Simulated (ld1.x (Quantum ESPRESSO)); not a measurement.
**ytterbium: RRKJ pseudisation with PBE, scalar-relativistic reference atom.**

The input file (ld1.x (Quantum ESPRESSO) 7.5):

```
&input
   title='Yb', zed=70., rel=1, dft='PBE', iswitch=3,
   config='[Xe] 4f14 5d0 6s0.5 6p0',
   nld=4, rlderiv=3.60, eminld=-7.0, emaxld=5.0, deld=0.02
 /
 &inputp
   pseudotype=2, tm=.false., lloc=-1, rcloc=2.80,
   nlcc=.false.,
   file_pseudopw='Yb.UPF', file_wfcaegen='ae.wfc', file_wfcncgen='nc.wfc', file_beta='beta', file_chi='chi'
 /
4
5S  1  0   2.00   0.00  2.05  2.05  0.0
5P  2  1   6.00   0.00  2.05  2.05  0.0
5D  3  2   0.00   0.00  3.30  3.30  0.0
4F  4  3  14.00   0.00  1.15  1.15  0.0
 &test
   configts(1)='4f14 5s2 5p6 5d0 6s0.5 6p0'
 /
```

Command:

```bash
ld1.x < Yb.in > Yb.out
```

The program printed (shortened: banner, matrices, multipoles, cross overlaps and the repeated all-electron block are left out):

```
Program LD1 v.7.5
     --------------------------- All-electron run ----------------------------

     Yb
     scalar relativistic calculation

     atomic number is 70.00
     dft =PBE   lsd =0 sic =0 latt =0  beta=0.20 tr2=1.0E-14
     Exchange-correlation= PBE
                           (   1   4   3   4   0   0   0)
     mesh =1269 r(mesh) =  99.63413 a.u. xmin = -7.00 dx = 0.01250
     1 Ry =  13.60569312 eV, c = 137.03599908

     n l     nl                  e(Ry)          e(Ha)          e(eV)
     1 0     1S 1( 2.00)     -4502.2635     -2251.1317    -61256.4150
     2 0     2S 1( 2.00)      -763.4303      -381.7151    -10386.9983
     2 1     2P 1( 6.00)      -672.8641      -336.4320     -9154.7823
     3 0     3S 1( 2.00)      -172.6712       -86.3356     -2349.3116
     3 1     3P 1( 6.00)      -145.3756       -72.6878     -1977.9360
     4 0     4S 1( 2.00)       -34.5898       -17.2949      -470.6185
     4 1     4P 1( 6.00)       -25.6333       -12.8167      -348.7590
     3 2     3D 1(10.00)      -112.1696       -56.0848     -1526.1452
     5 0     5S 1( 2.00)        -4.8211        -2.4106       -65.5948
     5 1     5P 1( 6.00)        -2.7972        -1.3986       -38.0582
     4 2     4D 1(10.00)       -13.8511        -6.9255      -188.4532
     4 3     4F 1(14.00)        -0.9964        -0.4982       -13.5572
     5 2     5D 1( 0.00)        -0.7210        -0.3605        -9.8103
     6 0     6S 1( 0.50)        -0.8986        -0.4493       -12.2256
     6 1     6P 1( 0.00)        -0.5897        -0.2948        -8.0230

     final scf error:  4.5E-15 reached in  29 iterations

     Etot =  -28118.743801 Ry,  -14059.371901 Ha, -382574.999163 eV

     Ekin =   30647.340252 Ry,   15323.670126 Ha,  416978.306503 eV
     Encl =  -69169.722015 Ry,  -34584.861007 Ha, -941102.011133 eV
     Eh   =   10988.754307 Ry,    5494.377153 Ha,  149509.618904 eV
     Exc  =    -585.116345 Ry,    -292.558173 Ha,   -7960.913436 eV

     normalization and overlap integrals

     s(1S/1S) =  1.000000  <r> =   0.0197  <r2> =    0.0005  r(max) =   0.0123
     s(2S/2S) =  1.000000  <r> =   0.0833  <r2> =    0.0082  r(max) =   0.0708
     s(2P/2P) =  1.000000  <r> =   0.0741  <r2> =    0.0067  r(max) =   0.0572
     s(3S/3S) =  1.000000  <r> =   0.2167  <r2> =    0.0537  r(max) =   0.1997
     s(3P/3P) =  1.000000  <r> =   0.2162  <r2> =    0.0542  r(max) =   0.1972
     s(4S/4S) =  1.000000  <r> =   0.4879  <r2> =    0.2688  r(max) =   0.4557
     s(4P/4P) =  1.000000  <r> =   0.5183  <r2> =    0.3057  r(max) =   0.4790
     s(3D/3D) =  1.000000  <r> =   0.1961  <r2> =    0.0451  r(max) =   0.1595
     s(5S/5S) =  1.000000  <r> =   1.2078  <r2> =    1.6448  r(max) =   1.0661
     s(5P/5P) =  1.000000  <r> =   1.4442  <r2> =    2.3792  r(max) =   1.2386
     s(4D/4D) =  1.000000  <r> =   0.5601  <r2> =    0.3645  r(max) =   0.4912
     s(4F/4F) =  1.000000  <r> =   0.7833  <r2> =    0.8481  r(max) =   0.4851
     s(5D/5D) =  1.000000  <r> =   2.5983  <r2> =    8.1246  r(max) =   1.8946
     s(6S/6S) =  1.000000  <r> =   3.3935  <r2> =   12.9438  r(max) =   2.9713
     s(6P/6P) =  1.000000  <r> =   4.3591  <r2> =   21.3423  r(max) =   3.8632

     ------------------------ End of All-electron run ------------------------

     --------------------- Generating NC pseudopotential ---------------------

      Generating local potential from pseudized AE potential:
      Matching radius rcloc =   2.8000

      Local pseudo, rcloc= 2.791 Estimated cut-off energy=     2.96 Ry

      Wfc   5S  rcut= 2.068  Estimated cut-off energy=       31.80 Ry
      This function has    0 nodes for 0 < r <    2.068

      Wfc   5P  rcut= 2.068  Estimated cut-off energy=       42.66 Ry
      This function has    0 nodes for 0 < r <    2.068

      Wfc   5D  rcut= 3.325  Estimated cut-off energy=       21.23 Ry
      This function has    0 nodes for 0 < r <    3.325

      Wfc   4F  rcut= 1.164  Estimated cut-off energy=      219.40 Ry
      This function has    0 nodes for 0 < r <    1.164

     ------------------- End of pseudopotential generation -------------------

     Computing logarithmic derivative in   3.60663

       Warning: n=4, l=3 expected 0 nodes, found 1
       Setting wfc to zero for this iteration
       (This warning will only be printed once per wavefunction)

       Warning: n=1, l=0 expected 0 nodes, found 1
       Setting wfc to zero for this iteration
       (This warning will only be printed once per wavefunction)

     Computing logarithmic derivative in   3.60663
     Computing the partial wave expansion
     R is outside the sphere for l=    0 j= 0.00
     R is outside the sphere for l=    1 j= 0.00
     R is outside the sphere for l=    2 j= 0.00
     R is outside the sphere for l=    3 j= 0.00

     ---------------------- Testing the pseudopotential ----------------------

     Yb
     scalar relativistic calculation

     atomic number is 70.00   valence charge is 24.00
     dft =PBE   lsd =0 sic =0 latt =0  beta=0.20 tr2=1.0E-14
     mesh =1269 r(mesh) =  99.63413 xmin = -7.00 dx = 0.01250

     n l     nl             e AE (Ry)        e PS (Ry)    De AE-PS (Ry)
     4 3     4F   1(14.00)       -0.99644       -0.99644        0.00000
     1 0     5S   1( 2.00)       -4.82113       -4.82113       -0.00000
     2 1     5P   1( 6.00)       -2.79723       -2.79723       -0.00000
     3 2     5D   1( 0.00)       -0.72105       -0.72105        0.00000
     2 0     6S   1( 0.50)       -0.89856       -0.89802       -0.00054
     3 1     6P   1( 0.00)       -0.58968       -0.58137       -0.00832  !

     eps = 3.9E-16  iter = 12

     Etot =  -28118.743801 Ry,  -14059.371901 Ha, -382574.999163 eV
     Etotps =  -466.755144 Ry,    -233.377572 Ha,   -6350.527258 eV

     Ekin =     466.778380 Ry,     233.389190 Ha,    6350.843399 eV
     Encl =    -917.334126 Ry,    -458.667063 Ha,  -12480.966606 eV
     Ehrt =     438.834192 Ry,     219.417096 Ha,    5970.643345 eV
     Ecxc =     -42.695852 Ry,     -21.347926 Ha,    -580.906655 eV
     Epseu=    -412.337739 Ry,    -206.168870 Ha,   -5610.140741 eV

     ---------------------- End of pseudopotential test ----------------------
```

Generation and configuration tests took about 5.7 s on one core of a shared server CPU.
